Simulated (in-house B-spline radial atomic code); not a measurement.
# Removing one electron from the rutherfordium ion Rf⁶⁸⁺

Closed shell [Ar] 3d10 4s2 4p6. Computed with an all-electron radial atomic-structure program (B-spline basis): Koopmans values of Dirac-Hartree-Fock plus a diagonal self-energy, in second order or with its direct term screened (direct RPA, with the hole-particle interaction, or full time-dependent Hartree-Fock), linearised in energy; no-pair Dirac-Coulomb Hamiltonian, finite nucleus. Shifts add to the Koopmans value (the ΔSCF shift is orbital relaxation alone); the final value takes TDHF screening with Breit and QED.

Command:
```bash
python run_mb.py task.json out
```
Settings (nuclear radius in fm, box in bohr, cutoff in hartree):
```
basis_form          2
Z                   104
core_configuration  [Ar] 3d10 4s2 4p6
rms_radius          5.95324
mass_number         267
speed_of_light      137.036
box_radius          2.054
lmax                7
intervals           55
virtual_cutoff      43264.0
```

Time taken, with all properties: 17 s on 1 thread of AMD EPYC 9R45 (shared host).

Energies in eV:

```tsv
subshell	Koopmans	ΔSCF shift	second order	direct RPA	hole-particle	TDHF	Breit + QED	final
4p3/2	5132.33	-0.705	?	?	?	?	?	?
```

(1) What does the self-energy do to 4p3/2?

## Answers

(1) It shifts the removal energy by 2.031 eV in second order, 1.653 with direct RPA, 1.786 with the hole-particle term and 1.850 with TDHF screening (quasi-particle weight 0.997); Breit and QED add -6.830 eV. The final value is 5127.35 eV, against 5130 ± 50 eV (NIST, tabulated theory).
